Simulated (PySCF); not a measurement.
Intended: C$_{2}$H$_{6}$ClGe, charge +1, singlet, at a GFN2-xTB geometry (a state made from the parent by changing its charge), HF/6-31G (PySCF).

Here is a job for PySCF.
```python
from pyscf import gto, scf

mol = gto.M(
    atom='''
C    -3.06103703   -2.55050441    0.54348280
Ge    0.06889652   -0.49432187    0.12282175
C     3.64433523   -1.62446599    0.49810503
Cl   -0.45310674    3.24462557   -0.80890596
H    -3.00371291   -3.55067101    2.34594537
H    -3.16668306   -3.94048296   -0.97800113
H    -4.70067986   -1.30238375    0.46796573
H     4.89571740   -0.12905879   -0.17263041
H     4.02340004   -2.01307713    2.48906422
H     3.95029455   -3.35483822   -0.58076532
''',
    basis='6-31g',
    charge=1,
    spin=0,
    verbose=4,
)

mf = scf.RHF(mol)
mf.kernel()
```

It wrote (shortened):

```
PySCF version 2.14.0

[INPUT] verbose = 4
[INPUT] num. atoms = 10
[INPUT] num. electrons = 66
[INPUT] charge = 1
[INPUT] spin (= nelec alpha-beta = 2S) = 0
[INPUT] symmetry False subgroup None
[INPUT] Mole.unit = angstrom
[INPUT] Symbol           X                Y                Z      unit          X                Y                Z       unit  Magmom
[...]
nuclear repulsion = 189.008743774147
number of shells = 40
number of NR pGTOs = 204
number of NR cGTOs = 70
basis = 6-31g
ecp = {}

******** <class 'pyscf.scf.hf.RHF'> ********
method = RHF
initial guess = minao
damping factor = 0
level_shift factor = 0
DIIS = <class 'pyscf.scf.diis.CDIIS'>
diis_start_cycle = 1
diis_space = 8
diis_damp = 0
SCF conv_tol = 1e-09
SCF conv_tol_grad = None
SCF max_cycles = 50
direct_scf = True
direct_scf_tol = 1e-13
Set gradient conv threshold to 3.16228e-05
Initial guess from minao.
init E= -2609.97927450752
[...]
cycle= 1 E= -2611.61130917189  delta_E= -1.63  |g|= 0.79  |ddm|= 2.26

WARN: HOMO -0.457976119918036 == LUMO -0.457098585526443

cycle= 2 E= -2604.85179940064  delta_E= 6.76  |g|= 2.28  |ddm|= 4.43
[...]
cycle= 3 E= -2611.92032675564  delta_E= -7.07  |g|= 0.555  |ddm|= 4.13
[...]
cycle= 4 E= -2612.03382912978  delta_E= -0.114  |g|= 0.296  |ddm|= 0.588
[...]
cycle= 5 E= -2612.06836393174  delta_E= -0.0345  |g|= 0.222  |ddm|= 0.508
[...]
cycle= 6 E= -2612.09252506913  delta_E= -0.0242  |g|= 0.0767  |ddm|= 0.279
[...]
cycle= 7 E= -2612.09873520823  delta_E= -0.00621  |g|= 0.0315  |ddm|= 0.166
[...]
cycle= 8 E= -2612.101041216  delta_E= -0.00231  |g|= 0.0214  |ddm|= 0.145
[...]
cycle= 9 E= -2612.10182152558  delta_E= -0.00078  |g|= 0.0142  |ddm|= 0.0888
[...]
cycle= 10 E= -2612.10218042673  delta_E= -0.000359  |g|= 0.00834  |ddm|= 0.0903
[...]
cycle= 11 E= -2612.1022338468  delta_E= -5.34e-05  |g|= 0.00192  |ddm|= 0.0297
[...]
cycle= 12 E= -2612.10223829797  delta_E= -4.45e-06  |g|= 0.000571  |ddm|= 0.00789
[...]
cycle= 13 E= -2612.10223904172  delta_E= -7.44e-07  |g|= 0.000291  |ddm|= 0.00419
[...]
cycle= 14 E= -2612.10223919952  delta_E= -1.58e-07  |g|= 0.000157  |ddm|= 0.00124
[...]
cycle= 15 E= -2612.10223933005  delta_E= -1.31e-07  |g|= 0.000118  |ddm|= 0.00137
[...]
cycle= 16 E= -2612.10223938455  delta_E= -5.45e-08  |g|= 7.36e-05  |ddm|= 0.000814
[...]
cycle= 17 E= -2612.1022394364  delta_E= -5.19e-08  |g|= 4.01e-05  |ddm|= 0.00114
[...]
cycle= 18 E= -2612.10223945056  delta_E= -1.42e-08  |g|= 1.42e-05  |ddm|= 0.000791
[...]
cycle= 19 E= -2612.10223945165  delta_E= -1.08e-09  |g|= 9.23e-06  |ddm|= 0.000161
[...]
cycle= 20 E= -2612.10223945203  delta_E= -3.81e-10  |g|= 6.01e-06  |ddm|= 6.88e-05
[...]
Extra cycle  E= -2612.10223945216  delta_E= -1.31e-10  |g|= 4.96e-06  |ddm|= 3.19e-05
converged SCF energy = -2612.10223945216
```

### Question
Why isn't this the intended calculation, and what should change?

### Answer
Coordinates in bohr were typed where the program reads ångström. The run ends without an error, but with the wrong result: -2612.10224 Eh against -2613.46011 Eh for the correct input (852.1 kcal/mol). Signs: nuclear repulsion 189.01 Eh in place of 357.17 Eh. Mend: convert the coordinates to ångström or declare the unit.
```diff
     atom='''
-C    -3.06103703   -2.55050441    0.54348280
-Ge    0.06889652   -0.49432187    0.12282175
-C     3.64433523   -1.62446599    0.49810503
-Cl   -0.45310674    3.24462557   -0.80890596
-H    -3.00371291   -3.55067101    2.34594537
-H    -3.16668306   -3.94048296   -0.97800113
-H    -4.70067986   -1.30238375    0.46796573
-H     4.89571740   -0.12905879   -0.17263041
-H     4.02340004   -2.01307713    2.48906422
-H     3.95029455   -3.35483822   -0.58076532
+C    -1.619831   -1.349669    0.287599
+Ge    0.036458   -0.261584    0.064994
+C     1.928499   -0.859630    0.263586
+Cl   -0.239774    1.716982   -0.428055
+H    -1.589496   -1.878934    1.241421
+H    -1.675737   -2.085214   -0.517536
+H    -2.487493   -0.689192    0.247637
+H     2.590702   -0.068295   -0.091352
+H     2.129092   -1.065275    1.317156
+H     2.090406   -1.775304   -0.307328
 ''',
```
